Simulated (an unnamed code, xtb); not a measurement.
**C3H7NaO2: which of two structures lies lower**

We compare I, a singlet given by its coordinates, with II, a singlet given by its coordinates. Both are isolated molecules in the gas phase, relaxed with B3LYP-D3(BJ)/def2-SVP.

I (Å):

| atom | x (Å) | y (Å) | z (Å) |
| --- | --- | --- | --- |
| C | 1.6649 | 0.6387 | 0.4186 |
| C | 0.6426 | 0.2440 | -0.6428 |
| C | -0.1602 | -0.9932 | -0.2113 |
| Na | -2.7574 | -1.1185 | 0.0873 |
| O | -1.1678 | -1.2724 | -1.3714 |
| O | -0.8511 | -0.8625 | 0.8891 |
| H | 1.1502 | 0.8058 | 1.3765 |
| H | 2.4062 | -0.1637 | 0.5752 |
| H | 2.2137 | 1.5536 | 0.1429 |
| H | 1.1451 | 0.0534 | -1.6104 |
| H | -0.0779 | 1.0651 | -0.8043 |
| H | 0.5113 | -1.8959 | -0.2517 |
| H | -0.6909 | -1.4218 | -2.1990 |

Close contacts (Å): C1–C2 1.53, C2–C3 1.54, C3–Na4 2.62, C3–O5 1.56, C3–O6 1.31, Na4–O5 2.16, Na4–O6 2.08, C1–H7 1.10, C1–H8 1.10, C1–H9 1.10, C2–H10 1.11, C2–H11 1.10, C3–H12 1.13, O5–H13 0.97.

II (Å):

```xyz
13

C     0.3465   -0.0915    1.1305
C    -0.0608   -0.3258   -0.3347
C     0.6068    0.6820   -1.2866
Na   -1.3511   -2.4593   -1.1559
O     0.6180   -1.7207   -0.7079
O    -1.3454   -0.4784   -0.5219
H    -0.0764   -0.8917    1.7559
H    -0.0769    0.8671    1.4695
H     1.4394   -0.0577    1.2794
H     0.3634    0.4142   -2.3255
H     0.1984    1.6853   -1.0875
H     1.7036    0.7276   -1.1741
H     1.5758   -1.6769   -0.5908
```

Close contacts (Å): C1–C2 1.54, C2–C3 1.54, C2–Na4 2.63, C2–O5 1.60, C2–O6 1.31, Na4–O5 2.15, Na4–O6 2.08, C1–H7 1.10, C1–H8 1.10, C1–H9 1.10, C3–H10 1.10, C3–H11 1.10, C3–H12 1.10, O5–H13 0.97.

Runs give these differences E(II) − E(I): GFN2-xTB −4.6 kcal/mol; HF/STO-3G −3.2 kcal/mol (at GFN2-xTB geometries); r2SCAN-D4/def2-SVP −3.7 kcal/mol (at GFN2-xTB geometries).

**Question.** Estimate E(II) − E(I) at the level CCSD(T)/def2-SVP + ΔMP2/def2-TZVPP.

**Answer.** Calculated at CCSD(T)/def2-SVP + ΔMP2/def2-TZVPP: E(II) − E(I) = −4.0 kcal/mol, so structure II lies lower.

The same difference at several levels:

| level | geometry | E(II) − E(I) (kcal/mol) | departure from the last row (kcal/mol) | job, with rough time for the two |
| --- | --- | --- | --- | --- |
| GFN2-xTB | GFN2-xTB | −4.6 | −0.6 | optimisation |
| HF/STO-3G | GFN2-xTB | −3.2 | +0.8 | single point, 0.48 s |
| r2SCAN-D4/def2-SVP | GFN2-xTB | −3.7 | +0.3 | single point, 3.8 s |
| B3LYP-D3(BJ)/def2-SVP | B3LYP-D3(BJ)/def2-SVP | −3.4 | +0.6 | optimisation, 61 s |
| HF/def2-SVP | B3LYP-D3(BJ)/def2-SVP | −2.8 | +1.2 | part of the CCSD(T) run |
| MP2/def2-SVP | B3LYP-D3(BJ)/def2-SVP | −4.0 | 0.0 | part of the CCSD(T) run |
| CCSD(T)/def2-SVP | B3LYP-D3(BJ)/def2-SVP | −3.9 | 0.0 | single point |
| CCSD(T)/def2-SVP + ΔMP2/def2-TZVPP | B3LYP-D3(BJ)/def2-SVP | −4.0 |  | single point, 55 s |

None of the levels shown reverses the order. The largest departure from CCSD(T)/def2-SVP + ΔMP2/def2-TZVPP is that of HF/def2-SVP, 1.2 kcal/mol. The last row adds to CCSD(T) the change of the MP2 difference between the two basis sets, here 0.0 kcal/mol.

With harmonic frequencies from B3LYP-D3(BJ)/def2-SVP (ideal gas, rigid rotor, one conformer each, 298.15 K, 1 atm): on the last row, ΔE + ΔZPE = −4.7, ΔH = −4.7, ΔG = −4.4 kcal/mol.

The correlated steps freeze 6 core orbitals; the last core shell of Na is correlated, in a basis made for valence electrons. Mirror images aren't counted in ΔG. Run with the unnamed code, xtb 6.7.1; the last row on 2 threads of Intel(R) Xeon(R) Platinum 8488C (Sapphire Rapids) on a shared host.
